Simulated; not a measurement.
Spin states of ReH, started linear. Each multiplicity (1, 3, 5, 7) was relaxed separately from this start (or a copy with other small noise):

```xyz
2

Re     0.0086    -0.0111    -0.9149
H     -0.0086     0.0111     0.9149
```

Charge 0. Energies are electronic, without zero-point terms. Only these multiplicities were tried. The multiplicity alone is fixed; the spatial state is the one that the search reached.

Question: Which multiplicity is lowest with CAM-B3LYP/def2-TZVP with def2 ECPs (unrestricted), and by how much?

Answer: Quintet < septet < triplet < broken-symmetry M_S = 0 state. The quintet lies lowest; the septet follows 20.2 kcal/mol above it.

| state | ΔE (kcal/mol) | <S²> | point group | bonding | Hessian |
|---|---|---|---|---|---|
| broken-symmetry M_S = 0 state | 30.9 | 1.98 | C∞v | same bonds | minimum |
| triplet | 23.9 | 3.00 | C∞v | same bonds | minimum |
| quintet | 0.0 | 6.05 | C∞v | same bonds | minimum |
| septet | 20.2 | 12.00 | C∞v | same bonds | minimum |

- broken-symmetry M_S = 0 state: Bond lengths (Å): Re1–H2 1.626.
- triplet: Bonds (Å): Re1–H2 1.630.
- quintet: Distances (Å): Re1–H2 1.638.
- septet: Bond lengths (Å): Re1–H2 1.811.

Spin–orbit coupling is left out, which matters for heavy atoms.
broken-symmetry M_S = 0 state: With <S²> = 1.98, this M_S = 0 solution mixes singlet and higher spin states and is not a pure singlet.
triplet: <S²> is 3.00 against 2.00 for a pure state, so the energy is that of a mixture of spin states.
